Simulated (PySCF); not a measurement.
## Telling isomers of C₄H₁₃NO₂Si₂ apart by NMR

- structure optimised with GFN2-xTB
- shielding tensors at PBE0/pcSseg-1 (GIAO)
- run in PySCF
- isolated molecule, equivalent nuclei averaged, one computed conformer, relativity neglected

δ = σ(ref) − σ, references computed at the same level: 1H (σ = 31.72 ppm) and 13C (σ = 186.93 ppm) vs TMS. Where no couplings were computed, multiplicities follow the n + 1 count of equivalent neighbours, and m marks all less simple cases (inequivalent or close neighbours, rings, F or P nearby). Acid and N–H amide carbonyl carbons lie up to 10 ppm further downfield in solution (hydrogen bonding). Shifts are as computed. Against solution values, carbons near 30 ppm lie about +3 ppm off and those near 130 ppm about +5 ppm. Of 1309 compounds with measured shifts, 239 miss one by over three times the rms of a fit or turn the order of signals round; such compounds aren't used in these exercises. OH and NH positions are gas-phase values without hydrogen bonding to other molecules.

(1) Tabulate the signals of `C[SiH2]O[Si@@H](O)[C@H]1CCN1`, `C[SiH2]NC(=O)[C@@H](C)O[SiH3]` and their relative energies.

(2) What is the quickest way to tell C[SiH2]O[Si@@H](O)[C@H]1CCN1 from C[SiH2]NC(=O)[C@@H](C)O[SiH3]?

## Answers

(1) 
```json
{"SMILES": "C[SiH2]O[Si@@H](O)[C@H]1CCN1", "carbon types": "1×CH 2×CH2 1×CH3", "δC": "51.0, 49.7, 21.5, 0.3", "δH": "5.23 (m, 1H), 5.14 (m, 1H), 4.67 (d, 1H), 3.76 (m, 1H), 3.61 (m, 1H), 3.44 (m, 1H), 2.70 (m, 1H), 1.94 (m, 1H), 1.66 (br s, 1H), 0.66 (br s, 1H), 0.37 (m, 3H)", "E rel. (kcal/mol)": "0.0"}
{"SMILES": "C[SiH2]NC(=O)[C@@H](C)O[SiH3]", "carbon types": "1×C 1×CH 2×CH3", "δC": "186.9, 70.5, 25.0, -6.3", "δH": "5.06 (s, 3H), 5.02 (m, 1H), 4.96 (m, 1H), 4.38 (q, 1H), 4.25 (br s, 1H), 1.35 (d, 3H), 0.18 (m, 3H)", "E rel. (kcal/mol)": "18.2"}
```

Energies are electronic energies at PBE0/pcSseg-1 on these geometries, without zero-point or thermal terms, each for the one conformer computed, which needn't be the lowest.

(2) Both give the same number of carbon signals, but DEPT or the intensities differ. The first has an sp3 CH2 bonded to N at 49.7 ppm, the second an amide carbonyl carbon (C) at 186.9 ppm. Their most deshielded carbons lie at 51.0 and 186.9 ppm.

Time and hardware: of two timed runs behind this (PBE0/pcSseg-1 NMR shielding; inputs of 22 atoms), the shorter took 58 s of wall time and the longer 94 s, on one thread of Arm Neoverse V1 or Intel Xeon at 2.7 GHz. The hosts were shared with other jobs.
